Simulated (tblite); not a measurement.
Compound: C7H16N (charge +1).
Cartesian coordinates in Å at the GFN2-xTB level; atoms count from 1:
```xyz
24
C7H16N angstrom
C      1.978   -1.441   -0.130
C      1.528   -0.211   -0.338
C      2.375    1.002   -0.106
C      0.161    0.033   -0.943
N     -0.981    0.027    0.033
C     -1.144   -1.309    0.630
C     -0.752    1.008    1.107
C     -2.216    0.383   -0.691
H      2.961   -1.613    0.270
H      1.410   -2.324   -0.372
H      1.858    1.779    0.453
H      2.664    1.428   -1.067
H      3.284    0.738    0.426
H     -0.049   -0.737   -1.688
H      0.159    1.005   -1.442
H     -0.239   -1.588    1.167
H     -1.339   -2.047   -0.145
H     -1.980   -1.307    1.328
H     -1.612    1.039    1.773
H     -0.604    2.001    0.685
H      0.127    0.729    1.684
H     -3.069    0.345   -0.017
H     -2.389   -0.311   -1.511
H     -2.141    1.390   -1.098
```

All values are computed: GFN2-xTB (tblite) harmonic vibrations without scaling, gas phase. The method is semi-empirical: single wavenumbers can be off by several per cent or more. One conformer, not necessarily the lowest.

Harmonic wavenumbers (cm⁻¹): 61.5, 105.9, 135.2, 200.2, 219.3, 280.2, 300.0, 306.2, 315.1, 393.4, 418.9, 431.9, 453.4, 472.7, 565.0, 703.5, 803.5, 884.8, 919.5, 936.8, 943.9, 973.5, 997.8, 1001.7, 1020.8, 1029.7, 1045.9, 1086.1, 1087.9, 1156.9, 1225.8, 1245.3, 1255.9, 1293.9, 1329.6, 1399.1, 1407.2, 1411.8, 1418.6, 1431.3, 1441.2, 1444.2, 1456.3, 1458.8, 1466.2, 1469.1, 1473.3, 1479.2, 1484.9, 1709.8, 2990.5, 2996.4, 3010.6, 3039.6, 3040.8, 3041.9, 3042.2, 3044.8, 3046.9, 3047.5, 3049.3, 3051.6, 3056.0, 3075.6, 3113.3, 3148.7.

A = 3169, B = 1420, C = 1255 MHz; mass 114.128 u (most abundant isotopes); point group C1, symmetry number 1.

Q: What is the zero-point energy?

A: ½Σν̃ = 48174 cm⁻¹ = 137.74 kcal/mol.

Q: Entropy at 298.15 K, 1 bar (ideal gas, RRHO, classical rotation)?

A: Translation 40.14, rotation 28.43, vibration 27.26: S = 95.8 cal/(mol K).

Q: And Cp and H(298.15 K) − H(0)?

A: Cp = 40.71 cal/(mol K), of which vibrations give 32.76 (their classical limit is 66 R = 131.2); H(298.15 K) − H(0) = 7.00 kcal/mol without the zero-point energy, 4.63 from vibrations.

Q: Which modes carry the vibrational entropy at 298.15 K?

A: 61.5 cm⁻¹: 4.41; 105.9 cm⁻¹: 3.34; 135.2 cm⁻¹: 2.87; 200.2 cm⁻¹: 2.13; 219.3 cm⁻¹: 1.96; 280.2 cm⁻¹: 1.53 cal/(mol K); the other 60 give 11.01 together.

Q: How do the functions run with temperature in this model?

A: 
```
T (K)  S (cal/(mol K))  Cp (cal/(mol K))  H − H(0) (kcal/mol)  G − H(0) (kcal/mol)  ln q(vib)
  100             66.0              17.7                 1.19                -5.41       1.10
  200             82.0              29.4                 3.56               -12.84       3.39
  300             96.1              40.9                 7.07               -21.75       5.96
  500            122.5              63.8                17.61               -43.64      11.35
  800            158.2              87.9                40.65               -85.88      19.56
 1000            179.0              98.8                59.37              -119.63      24.85
```

q(vib) and H(0) count from the zero-point level.

Hindered rotation and anharmonicity are outside this model. Other conformers, if any are populated, would add a mixing term that is left out. The structure is chiral; the term R ln 2 for an equal mix with its mirror image is left out.
